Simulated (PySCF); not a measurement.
PySCF job for B(Cl)(OH)2 (BClH₂O₂), SMILES OB(O)Cl, PBE0/def2-TZVPD. The structure is a stationary point at r2SCAN-D4/def2-SVP. One conformer was computed; it need not be the lowest.

```python
import numpy as np
from pyscf import gto, scf, dft, lo
from pyscf.data import radii
from pyscf.prop.polarizability import rks as pol

mol = gto.M(
    atom='''
    B    -0.00512985   -0.44852626   -0.00000000
    Cl   -0.04985267    1.33242692    0.00000000
    O    -1.18092257   -1.11093387    0.00000000
    H    -1.04439438   -2.06811742   -0.00000000
    O     1.17765078   -1.11550487    0.00000000
    H     1.94371338   -0.52899902   -0.00000000
    ''',
    basis='def2-TZVPD',
    charge=0,
    spin=0,
    symmetry=True,
    max_memory=1600,
    verbose=4,
)
mf = dft.RKS(mol, xc='pbe0').density_fit(auxbasis='def2-universal-jkfit')
mf.grids.level = 3
mf.conv_tol = 1e-10
mf.max_cycle = 100
mf.kernel()
mf.analyze()

dm = mf.make_rdm1()
dma, dmb = (dm[0], dm[1]) if dm.ndim == 3 else (dm / 2, dm / 2)
S, Zs, sl = mol.intor('int1e_ovlp'), mol.atom_charges(), mol.aoslice_by_atom()[:, 2:]
def atom_sum(d, blocks=sl):
    return np.array([d[p0:p1].sum() for p0, p1 in blocks])
pop = {'Mulliken': (atom_sum(np.diag(dma @ S)), atom_sum(np.diag(dmb @ S)))}
for name, c in (('lowdin', lo.orth_ao(mol, 'lowdin', pre_orth_ao=None)), ('meta_lowdin', lo.orth_ao(mol, 'meta_lowdin'))):
    c = S @ c
    pop[name] = (atom_sum(np.diag(c.T @ dma @ c)), atom_sum(np.diag(c.T @ dmb @ c)))
orbo = mf.mo_coeff[:, mf.mo_occ > 0]
c = S @ lo.vec_lowdin(lo.iao.iao(mol, orbo), S)
ref = lo.iao.reference_mol(mol).aoslice_by_atom()[:, 2:]
pop['IAO'] = (atom_sum(np.diag(c.T @ dma @ c), ref), atom_sum(np.diag(c.T @ dmb @ c), ref))
for name, (a, b) in pop.items():
    print(name, 'charges', (Zs - a - b).round(4), 'spin', (a - b).round(4))
PS, RS = (dma + dmb) @ S, (dma - dmb) @ S
mayer = np.array([[(PS[a:b, c:d] * PS[c:d, a:b].T + RS[a:b, c:d] * RS[c:d, a:b].T).sum() for c, d in sl] for a, b in sl])
c = S @ lo.orth_ao(mol, 'lowdin', pre_orth_ao=None)
wa, wb = c.T @ dma @ c, c.T @ dmb @ c
wiberg = np.array([[2 * (wa[a:b, e:f]**2 + wb[a:b, e:f]**2).sum() for e, f in sl] for a, b in sl])
for i in range(mol.natm):
    for j in range(i):
        if max(mayer[i, j], wiberg[i, j]) > 0.1:
            print(f'bond order {mol.atom_symbol(j)}{j + 1}-{mol.atom_symbol(i)}{i + 1}: Mayer {mayer[i, j]:.3f}, Wiberg (Lowdin) {wiberg[i, j]:.3f}')
# multipoles about the centre of nuclear charge
Zn = np.array([gto.charge(mol.atom_pure_symbol(i)) for i in range(mol.natm)])
O = Zn @ mol.atom_coords() / Zn.sum()
R = mol.atom_coords() - O
with mol.with_common_orig(O):
    r, rr = mol.intor('int1e_r'), mol.intor('int1e_rr').reshape(3, 3, mol.nao, mol.nao)
dip = (Zs @ R - np.einsum('xij,ij->x', r, dma + dmb)) * 2.541746473
q2 = np.einsum('a,ax,ay->xy', Zs, R, R) - np.einsum('xyij,ij->xy', rr, dma + dmb)
quad = (1.5 * q2 - 0.5 * np.trace(q2) * np.eye(3)) * 1.3450342
print('dipole / D', dip.round(4), 'traceless quadrupole (Buckingham) / D A', quad.round(4))
# charges fitted to the electrostatic potential on shells of 1.4 to 2.0 van der Waals radii
rv = radii.VDW[Zn]
leb = dft.LebedevGrid.MakeAngularGrid(50)[:, :3]
pts = np.vstack([p for s in (1.4, 1.6, 1.8, 2.0) for i in range(mol.natm) for p in [mol.atom_coord(i) + s * rv[i] * leb]
                 for p in [p[(np.linalg.norm(p[:, None] - mol.atom_coords(), axis=2) >= s * rv - 1e-6).all(1)]]])
A = 1 / np.linalg.norm(pts[:, None] - mol.atom_coords(), axis=2)
V = A @ Zs - np.hstack([np.einsum('gij,ij->g', mol.intor('int1e_grids', grids=p), dma + dmb) for p in np.array_split(pts, 40)])
n = mol.natm
esp = np.linalg.solve(np.block([[A.T @ A, np.ones((n, 1))], [np.ones((1, n)), np.zeros((1, 1))]]), np.r_[A.T @ V, mol.charge])[:n]
print('ESP charges', esp.round(4))
p = pol.Polarizability(mf)
p.max_cycle_cphf = 60
try:
    alpha = p.polarizability()
except RuntimeError as err:
    print('polarisability failed:', err)
```

Program output:

```
PySCF version 2.14.0

[INPUT] verbose = 4
[INPUT] num. atoms = 6
[INPUT] num. electrons = 40
[INPUT] charge = 0
[INPUT] spin (= nelec alpha-beta = 2S) = 0
[INPUT] symmetry True subgroup None
[INPUT] Mole.unit = angstrom
[INPUT] Symbol           X                Y                Z      unit          X                Y                Z       unit  Magmom
[INPUT]  1 B     -0.005129850000  -0.448526260000   0.000000000000 AA   -0.009694011560  -0.847591791075   0.000000000000 Bohr   0.0
[INPUT]  2 Cl    -0.049852670000   1.332426920000   0.000000000000 AA   -0.094207892878   2.517921959798   0.000000000000 Bohr   0.0
[INPUT]  3 O     -1.180922570000  -1.110933870000   0.000000000000 AA   -2.231620231618  -2.099360756803   0.000000000000 Bohr   0.0
[INPUT]  4 H     -1.044394380000  -2.068117420000   0.000000000000 AA   -1.973619344235  -3.908175517242   0.000000000000 Bohr   0.0
[INPUT]  5 O      1.177650780000  -1.115504870000   0.000000000000 AA    2.225437444580  -2.107998694919   0.000000000000 Bohr   0.0
[INPUT]  6 H      1.943713380000  -0.528999020000   0.000000000000 AA    3.673085952853  -0.999663267963   0.000000000000 Bohr   0.0

nuclear repulsion = 144.466088191559
point group symmetry = Cs
symmetry origin: [ 1.88972616e-09 -9.44863035e-10  0.00000000e+00]
symmetry axis x: [ 1.00000000e+00 -1.13690134e-09  0.00000000e+00]
symmetry axis y: [1.13690134e-09 1.00000000e+00 0.00000000e+00]
symmetry axis z: [0. 0. 1.]
num. orbitals of irrep A' = 124
num. orbitals of irrep A" = 57
number of shells = 67
number of NR pGTOs = 256
number of NR cGTOs = 181
basis = def2-TZVPD
ecp = {}


[settings echo left out]
init E= -637.016325202389
HOMO (A') = -0.381937350956328  LUMO (A') = -0.0356328219152158  gap/eV = 9.42343
cycle= 1 E= -636.47680544381  delta_E= 0.54  |g|= 0.856  |ddm|= 1.91
HOMO (A") = -0.231704396107739  LUMO (A') = -0.0036183488601861  gap/eV = 6.20654
cycle= 2 E= -636.332959802483  delta_E= 0.144  |g|= 1.25  |ddm|= 1.47
HOMO (A') = -0.323732068560538  LUMO (A') = -0.0146523675658753  gap/eV = 8.41049
cycle= 3 E= -636.603377360041  delta_E= -0.27  |g|= 0.0715  |ddm|= 0.927
HOMO (A') = -0.343093437728832  LUMO (A') = -0.0126432722910836  gap/eV = 8.99201
cycle= 4 E= -636.604448732379  delta_E= -0.00107  |g|= 0.0287  |ddm|= 0.0899
HOMO (A') = -0.33783249152858  LUMO (A') = -0.012506980794636  gap/eV = 8.85256
cycle= 5 E= -636.604598990806  delta_E= -0.00015  |g|= 0.00497  |ddm|= 0.0293
HOMO (A') = -0.33757360196185  LUMO (A') = -0.0124051409512172  gap/eV = 8.84828
cycle= 6 E= -636.60460308536  delta_E= -4.09e-06  |g|= 0.00224  |ddm|= 0.00477
HOMO (A') = -0.337586951038944  LUMO (A') = -0.0124539795087534  gap/eV = 8.84732
cycle= 7 E= -636.604604220158  delta_E= -1.13e-06  |g|= 0.00045  |ddm|= 0.00172
HOMO (A') = -0.337567945325603  LUMO (A') = -0.0124593162000137  gap/eV = 8.84666
cycle= 8 E= -636.604604243138  delta_E= -2.3e-08  |g|= 0.000262  |ddm|= 0.000426
HOMO (A') = -0.33756698512552  LUMO (A') = -0.012455429033196  gap/eV = 8.84674
cycle= 9 E= -636.604604255903  delta_E= -1.28e-08  |g|= 2.53e-05  |ddm|= 0.000179
HOMO (A') = -0.337569884079258  LUMO (A') = -0.0124556015381736  gap/eV = 8.84681
cycle= 10 E= -636.604604256035  delta_E= -1.32e-10  |g|= 4.95e-06  |ddm|= 2.47e-05
HOMO (A') = -0.337570228186024  LUMO (A') = -0.012455572223684  gap/eV = 8.84682
cycle= 11 E= -636.60460425604  delta_E= -5.46e-12  |g|= 1.05e-06  |ddm|= 4.98e-06
HOMO (A') = -0.337570009092943  LUMO (A') = -0.0124555207566064  gap/eV = 8.84682
Extra cycle  E= -636.60460425604  delta_E= -2.27e-13  |g|= 8.58e-07  |ddm|= 1.78e-06
converged SCF energy = -636.60460425604
**** SCF Summaries ****
Total Energy =                        -636.604604256040375
Nuclear Repulsion Energy =             144.466088191558839
One-electron Energy =                -1164.588033495850368
Two-electron Energy =                  383.517341048251126
Two-electron Coulomb Energy =          433.523408977227973
DFT Exchange-Correlation Energy =      -50.006067928976833
HOMO-LUMO gap [eV] =                     8.846815842814834
Wave-function symmetry = A'
occupancy for each irrep:     A'   A"
                              16    4
**** MO energy ****
MO #1 (A' #1), energy= -101.700352065922 occ= 2
MO #2 (A' #2), energy= -19.2449013253212 occ= 2
MO #3 (A' #3), energy= -19.2399153547152 occ= 2
MO #4 (A' #4), energy= -9.52787778287905 occ= 2
MO #5 (A' #5), energy= -7.25976282836075 occ= 2
MO #6 (A" #1), energy= -7.25511637802027 occ= 2
MO #7 (A' #6), energy= -7.25420848316067 occ= 2
MO #8 (A' #7), energy= -6.87476062148316 occ= 2
MO #9 (A' #8), energy= -1.09643331855022 occ= 2
MO #10 (A' #9), energy= -1.06348823460389 occ= 2
MO #11 (A' #10), energy= -0.855177004103965 occ= 2
MO #12 (A' #11), energy= -0.608513942021044 occ= 2
MO #13 (A' #12), energy= -0.584457805505138 occ= 2
MO #14 (A' #13), energy= -0.4839116590286 occ= 2
MO #15 (A" #2), energy= -0.44186750686413 occ= 2
MO #16 (A' #14), energy= -0.416902330709835 occ= 2
[...]
MO #178 (A' #121), energy= 15.5503705434778 occ= 0
MO #179 (A' #122), energy= 25.6714384723878 occ= 0
MO #180 (A' #123), energy= 43.945333162031 occ= 0
MO #181 (A' #124), energy= 44.1136328733181 occ= 0
 ** Mulliken pop on meta-lowdin orthogonal AOs  **
 ** Mulliken pop  **
pop of  0 B 1s            1.99966
pop of  0 B 2s            0.64105
pop of  0 B 3s            0.00690
pop of  0 B 4s            0.00057
pop of  0 B 5s            0.00140
pop of  0 B 6s            0.00008
pop of  0 B 2px           0.64152
pop of  0 B 2py           0.67860
pop of  0 B 2pz           0.52080
pop of  0 B 3px           0.01049
pop of  0 B 3py           0.01104
pop of  0 B 3pz           0.00400
pop of  0 B 4px           0.00377
pop of  0 B 4py           0.00148
pop of  0 B 4pz           0.00013
pop of  0 B 3dxy          0.00323
pop of  0 B 3dyz          0.00416
pop of  0 B 3dz^2         0.00186
pop of  0 B 3dxz          0.00670
pop of  0 B 3dx2-y2       0.00382
pop of  0 B 4dxy          0.00070
pop of  0 B 4dyz          0.00013
pop of  0 B 4dz^2         0.00009
pop of  0 B 4dxz          0.00005
pop of  0 B 4dx2-y2       0.00131
pop of  0 B 5dxy          0.00134
pop of  0 B 5dyz          0.00006
pop of  0 B 5dz^2         0.00059
pop of  0 B 5dxz          0.00006
pop of  0 B 5dx2-y2       0.00116
pop of  0 B 4f-3          0.00099
pop of  0 B 4f-2          0.00002
pop of  0 B 4f-1          0.00095
pop of  0 B 4f+0          0.00093
pop of  0 B 4f+1          0.00087
pop of  0 B 4f+2          0.00014
pop of  0 B 4f+3          0.00037
pop of  1 Cl 1s           1.99999
pop of  1 Cl 2s           1.99975
pop of  1 Cl 3s           1.81872
pop of  1 Cl 4s           0.00333
pop of  1 Cl 5s           0.00046
pop of  1 Cl 6s           0.00019
pop of  1 Cl 2px          1.99994
pop of  1 Cl 2py          1.99992
pop of  1 Cl 2pz          1.99994
pop of  1 Cl 3px          1.94062
pop of  1 Cl 3py          1.46992
pop of  1 Cl 3pz          1.88196
pop of  1 Cl 4px          0.00257
pop of  1 Cl 4py          0.00325
pop of  1 Cl 4pz          0.00155
pop of  1 Cl 5px          0.00026
pop of  1 Cl 5py          0.00048
pop of  1 Cl 5pz          0.00022
pop of  1 Cl 6px          0.00016
pop of  1 Cl 6py          0.00034
pop of  1 Cl 6pz          0.00009
pop of  1 Cl 7px          0.00006
pop of  1 Cl 7py          0.00024
pop of  1 Cl 7pz          0.00001
pop of  1 Cl 3dxy         0.00179
pop of  1 Cl 3dyz         0.00255
pop of  1 Cl 3dz^2        0.00269
pop of  1 Cl 3dxz         0.00024
pop of  1 Cl 3dx2-y2      0.00858
pop of  1 Cl 4dxy         0.00085
pop of  1 Cl 4dyz         0.00027
pop of  1 Cl 4dz^2        0.00016
pop of  1 Cl 4dxz         0.00014
pop of  1 Cl 4dx2-y2      0.00025
pop of  1 Cl 5dxy         0.00039
pop of  1 Cl 5dyz         0.00021
pop of  1 Cl 5dz^2        0.00016
pop of  1 Cl 5dxz         0.00009
pop of  1 Cl 5dx2-y2      0.00019
pop of  1 Cl 4f-3         0.00048
pop of  1 Cl 4f-2         0.00003
pop of  1 Cl 4f-1         0.00023
pop of  1 Cl 4f+0         0.00008
pop of  1 Cl 4f+1         0.00001
pop of  1 Cl 4f+2         0.00016
pop of  1 Cl 4f+3         0.00018
pop of  2 O 1s            1.99995
pop of  2 O 2s            1.57067
pop of  2 O 3s            0.00307
pop of  2 O 4s            0.00109
pop of  2 O 5s            0.00047
pop of  2 O 6s            0.00029
pop of  2 O 2px           1.72570
pop of  2 O 2py           1.40469
pop of  2 O 2pz           1.77246
pop of  2 O 3px           0.00237
pop of  2 O 3py           0.00563
pop of  2 O 3pz           0.00231
pop of  2 O 4px           0.00101
pop of  2 O 4py           0.00082
pop of  2 O 4pz           0.00094
pop of  2 O 5px           0.00063
pop of  2 O 5py           0.00031
pop of  2 O 5pz           0.00034
pop of  2 O 3dxy          0.00343
pop of  2 O 3dyz          0.00046
pop of  2 O 3dz^2         0.00347
pop of  2 O 3dxz          0.00228
pop of  2 O 3dx2-y2       0.00315
pop of  2 O 4dxy          0.00053
pop of  2 O 4dyz          0.00039
pop of  2 O 4dz^2         0.00074
pop of  2 O 4dxz          0.00010
pop of  2 O 4dx2-y2       0.00057
pop of  2 O 5dxy          0.00009
pop of  2 O 5dyz          0.00035
pop of  2 O 5dz^2         0.00027
pop of  2 O 5dxz          0.00026
pop of  2 O 5dx2-y2       0.00072
pop of  2 O 4f-3          0.00057
pop of  2 O 4f-2          0.00004
pop of  2 O 4f-1          0.00026
pop of  2 O 4f+0          0.00015
pop of  2 O 4f+1          0.00019
pop of  2 O 4f+2          0.00001
pop of  2 O 4f+3          0.00005
pop of  3 H 1s            0.61547
pop of  3 H 2s            0.00694
pop of  3 H 3s            0.00572
pop of  3 H 2px           0.00173
pop of  3 H 2py           0.00148
pop of  3 H 2pz           0.00185
pop of  3 H 3px           0.00134
pop of  3 H 3py           0.00054
pop of  3 H 3pz           0.00057
pop of  4 O 1s            1.99995
pop of  4 O 2s            1.57046
pop of  4 O 3s            0.00301
pop of  4 O 4s            0.00108
pop of  4 O 5s            0.00058
pop of  4 O 6s            0.00048
pop of  4 O 2px           1.41326
pop of  4 O 2py           1.72607
pop of  4 O 2pz           1.78249
pop of  4 O 3px           0.00362
pop of  4 O 3py           0.00346
pop of  4 O 3pz           0.00235
pop of  4 O 4px           0.00044
pop of  4 O 4py           0.00109
pop of  4 O 4pz           0.00095
pop of  4 O 5px           0.00097
pop of  4 O 5py           0.00051
pop of  4 O 5pz           0.00037
pop of  4 O 3dxy          0.00441
pop of  4 O 3dyz          0.00250
pop of  4 O 3dz^2         0.00328
pop of  4 O 3dxz          0.00007
pop of  4 O 3dx2-y2       0.00156
pop of  4 O 4dxy          0.00028
pop of  4 O 4dyz          0.00043
pop of  4 O 4dz^2         0.00077
pop of  4 O 4dxz          0.00016
pop of  4 O 4dx2-y2       0.00056
pop of  4 O 5dxy          0.00033
pop of  4 O 5dyz          0.00017
pop of  4 O 5dz^2         0.00032
pop of  4 O 5dxz          0.00056
pop of  4 O 5dx2-y2       0.00034
pop of  4 O 4f-3          0.00058
pop of  4 O 4f-2          0.00000
pop of  4 O 4f-1          0.00020
pop of  4 O 4f+0          0.00015
pop of  4 O 4f+1          0.00025
pop of  4 O 4f+2          0.00005
pop of  4 O 4f+3          0.00006
pop of  5 H 1s            0.61061
pop of  5 H 2s            0.00697
pop of  5 H 3s            0.00581
pop of  5 H 2px           0.00144
pop of  5 H 2py           0.00164
pop of  5 H 2pz           0.00202
pop of  5 H 3px           0.00067
pop of  5 H 3py           0.00104
pop of  5 H 3pz           0.00048
 [note: PySCF takes these on meta-Lowdin orbitals]
 ** Mulliken atomic charges  **
charge of    0B =      0.44897
charge of    1Cl =     -0.14370
charge of    2O =     -0.51083
charge of    3H =      0.36438
charge of    4O =     -0.52816
charge of    5H =      0.36934
Dipole moment(X, Y, Z, Debye):  1.38820, -1.36441,  0.00000
Mulliken charges [ 0.4833 -0.2992 -0.3706  0.3076 -0.4235  0.3023] spin [0. 0. 0. 0. 0. 0.]
lowdin charges [-1.1458  0.6849  0.1243  0.118   0.1196  0.0989] spin [0. 0. 0. 0. 0. 0.]
meta_lowdin charges [ 0.449  -0.1437 -0.5108  0.3644 -0.5282  0.3693] spin [0. 0. 0. 0. 0. 0.]
IAO charges [ 0.4928 -0.1405 -0.5558  0.386  -0.5734  0.3908] spin [0. 0. 0. 0. 0. 0.]
bond order B1-Cl2: Mayer 0.993, Wiberg (Lowdin) 2.063
bond order B1-O3: Mayer 1.325, Wiberg (Lowdin) 2.008
bond order Cl2-O3: Mayer -0.064, Wiberg (Lowdin) 0.344
bond order B1-H4: Mayer 0.038, Wiberg (Lowdin) 0.211
bond order O3-H4: Mayer 0.886, Wiberg (Lowdin) 1.071
bond order B1-O5: Mayer 1.242, Wiberg (Lowdin) 1.970
bond order Cl2-O5: Mayer 0.059, Wiberg (Lowdin) 0.332
bond order O3-O5: Mayer 0.003, Wiberg (Lowdin) 0.366
bond order B1-H6: Mayer 0.033, Wiberg (Lowdin) 0.216
bond order O5-H6: Mayer 0.889, Wiberg (Lowdin) 1.081
dipole / D [ 1.3882 -1.3644  0.    ] traceless quadrupole (Buckingham) / D A [[ 0.4153  3.4276  0.    ]
 [ 3.4276  1.4458  0.    ]
 [ 0.      0.     -1.8611]]
ESP charges [ 0.4892 -0.1744 -0.5727  0.4419 -0.5727  0.3887]
Isotropic polarizability 37.1146584065
Polarizability anisotropy 12.9299507664
```

Self-consistency was reached.

Cost: about 50 core-seconds (a rough figure).
